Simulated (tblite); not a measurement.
Computed with GFN2-xTB (tblite): harmonic, unscaled wavenumbers at the GFN2-xTB geometry, gas phase. The method is semi-empirical: single wavenumbers can be off by several per cent or more. One conformer each. Thermal functions are those of the rigid rotor and harmonic oscillator, without mixing of conformers.

Question: Order these by their ideal-gas entropy at 298.15 K and 1 bar, highest first (cal/(mol K)).
A. `CC[C@@H](C)[C@@H](Cl)C(C)C`
B. `C1CCCCC1`
C. `O=[S@]1C=C(CF)CC1`
D. `CC(C)(C)C1=CC=NC=C1`
E. `C=Cc1n[nH]nc1C(C)=O`

Answer: A (107.2), E (98.3), D (96.8), C (90.4), B (70.9).

```
                    SMILES  atoms  mass (u)  symmetry number  modes under 300 cm⁻¹  ZPE (kcal/mol)  S translation (cal/(mol K))  S rotation  S vibration      S    Cp
CC[C@@H](C)[C@@H](Cl)C(C)C     26    148.10                1                    10           146.6                         40.9        30.0         36.3  107.2  45.6
       C=Cc1n[nH]nc1C(C)=O     17    137.06                1                     7            79.0                         40.7        29.5         28.1   98.3  36.3
          CC(C)(C)c1ccncc1     23    135.10                1                     5           123.7                         40.6        29.4         26.7   96.8  41.1
         O=[S@]1C=C(CF)CC1     15    134.02                1                     5            69.4                         40.6        28.9         20.9   90.4  31.4
                  C1CCCCC1     18     84.09                6                     2           105.7                         39.2        22.7          8.9   70.9  24.5
```

Entropies and Cp are for 298.15 K and 1 bar.

Run times: of two of the runs behind this (GFN2-xTB harmonic vibrations; inputs of 15 to 17 atoms), the shorter took 0.48 s of wall time and the longer 0.59 s, on one thread of Arm Neoverse V1. The hosts were shared, so the times are rough.
